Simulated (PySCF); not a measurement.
## C–Si bond dissociation enthalpy (kJ/mol), weakest such bond computed

These are calculated values, M06-2X/def2-TZVP in PySCF (grid level 3) at geometries from PBE0-D3(BJ)/def2-SVP. Enthalpies at 298.15 K use unscaled GFN2-xTB harmonic frequencies. These were taken at the GFN2-xTB minima.

```csv
molecule,value,site or products
CC(C)[SiH3] (C3H10Si),332,C[CH]C + SiH3•
"1,1-dimethylsiletane, C[Si]1(C)CCC1 (C5H12Si)",369,CH3• + C[Si]1CCC1
"tetramethylsilane, C[Si](C)(C)C (C4H12Si)",379,CH3• + C[Si](C)C
"chloro-methoxy-dimethylsilane, CO[Si](C)(C)Cl (C3H9ClOSi)",386,CO[Si](C)Cl + CH3•
```

Gas phase, one low conformer a species, no spin-orbit coupling; the best conformer of a species may have been missed, which can turn small differences round.

---

## C–Si bond dissociation enthalpy (kJ/mol), weakest such bond computed

Computed at M06-2X/def2-TZVP // PBE0-D3(BJ)/def2-SVP with PySCF (density fitting, grid level 3). Enthalpies at 298.15 K use unscaled PBE0-D3(BJ)/def2-SVP harmonic frequencies.

| molecule | value | site or products |
| --- | --- | --- |
| `C[SiH3]` (CH6Si) | 365 | CH3• + SiH3• |
| `C[SiH](C)C` (C3H10Si) | 376 | CH3• + `C[SiH]C` |
| methyltrichlorosilane, `C[Si](Cl)(Cl)Cl` (CH3Cl3Si) | 385 | CH3• + `Cl[Si](Cl)Cl` |
| `C=C[SiH3]` (C2H6Si) | 391 | `[CH]=C` + SiH3• |

Gas phase, one low conformer a species, no spin-orbit coupling; the best conformer of a species may have been missed, which can turn small differences round.

---

## N–H bond dissociation enthalpy (kJ/mol), weakest such bond computed

These are calculated values, M06-2X/def2-TZVP in PySCF (grid level 3) at geometries from PBE0-D3(BJ)/def2-SVP. Enthalpies at 298.15 K use unscaled GFN2-xTB harmonic frequencies. These were taken at the GFN2-xTB minima.

| molecule | value | site or products |
| --- | --- | --- |
| `S=c1cccc[nH]1` (C5H5NS) | 356 | `S=C1C=CC=C[N]1` + H• |
| `C#CCN[SiH3]` (C3H7NSi) | 433 | `C#CC[N][SiH3]` + H• |
| butyramide, `CCCC(N)=O` (C4H9NO) | 480 | `CCCC([NH])=O` + H• |
| trifluoroacetamide, `NC(=O)C(F)(F)F` (C2H2F3NO) | 493 | `[NH]C(=O)C(F)(F)F` + H• |

Gas phase, one low conformer a species, no spin-orbit coupling; the best conformer of a species may have been missed, which can turn small differences round.

Run times: 12 timed runs behind this (inputs of 8 to 18 atoms) took 1.8 to 42 min of wall time each (median 8.9 min), on one thread of various Arm Neoverse and Intel Xeon processors. The hosts were shared, so the times are rough.
